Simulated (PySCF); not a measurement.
Species: C₆H₈FOSi (doublet state).
Geometry (GFN2-xTB, Å), atoms numbered from 1 in this order:
```
atom  x, y, z in Å
C1     3.2938   -0.3109   -1.2062
C2     2.2436    0.1201   -0.8261
C3     0.9700    0.6133   -0.3631
C4     0.7146    0.1762    1.0915
O5    -0.5074    0.6525    1.6068
C6    -1.6477   -0.0278    1.1496
C7    -2.0053    0.3344   -0.2956
F8    -3.1023   -0.4232   -0.6820
Si9   -0.5009    0.0437   -1.4641
H10    4.2177   -0.6761   -1.5416
H11    1.0042    1.7108   -0.3784
H12    1.4845    0.5970    1.7453
H13    0.7590   -0.9206    1.1640
H14   -1.5071   -1.1170    1.2191
H15   -2.4597    0.2608    1.8237
H16   -2.3457    1.3778   -0.3368
H17   -0.6182    0.7943   -2.7161
```

The hyperfine couplings belong to this conformer and change with its torsions.

As a line formula: `C#C[C@@H]1COC[C@H](F)[SiH]1` [radical].

Computed, not measured: PySCF, UKS B3LYP, pcH-1 on C F H O Si, non-relativistic, mean-field spin-orbit, GIAO. Geometry: GFN2-xTB, one conformer, isolated molecule. Couplings are sensitive to structure, and on GFN2-xTB geometries they can be far from those on DFT ones, by a factor of two or more for some ions and for spin on atoms past the first row. No stability test was run, so a lower SCF solution isn't excluded.

**Question.** Predict the first-order ENDOR lines of F8, H17, H11, H16, H12 and H14 under fast tumbling at B = 335.7 mT (X band).

**Answer.** ν± = |νn ± a/2|, one line for each electron-spin manifold; νn = |g_N| × 7.62259 MHz/T × B.

```csv
nuclei,isotope,g_N,νn (MHz),a_iso (MHz),lower line (MHz),upper line (MHz)
F8,19F,5.2577,13.45,39.51,6.30,33.21
H17,1H,5.5857,14.29,74.88,23.15,51.73
H11,1H,5.5857,14.29,42.62,7.02,35.60
H16,1H,5.5857,14.29,41.22,6.31,34.90
H12,1H,5.5857,14.29,-1.33,13.63,14.96
H14,1H,5.5857,14.29,-0.68,13.95,14.63
```

**Question.** Which pairs are centred on the nuclear Larmor frequency, and which on half the coupling?

**Answer.** Centred on νn, since |a| < 2νn: H12 and H14. Centred on |a|/2 and split by 2νn: F8, H17, H11 and H16.

**Question.** At what field would the lower line of F8 fall to zero frequency?

**Answer.** Where νn = |a|/2, that is B = 19.76 MHz/(5.2577 × 7.62259 MHz/T) = 493 mT, as far as first order holds there.

The PySCF run behind this (17 atoms in its input) took 2.2 min of wall time on one thread of Arm Neoverse V1, with a peak memory of 1 GiB. The host was shared, so the time is rough.
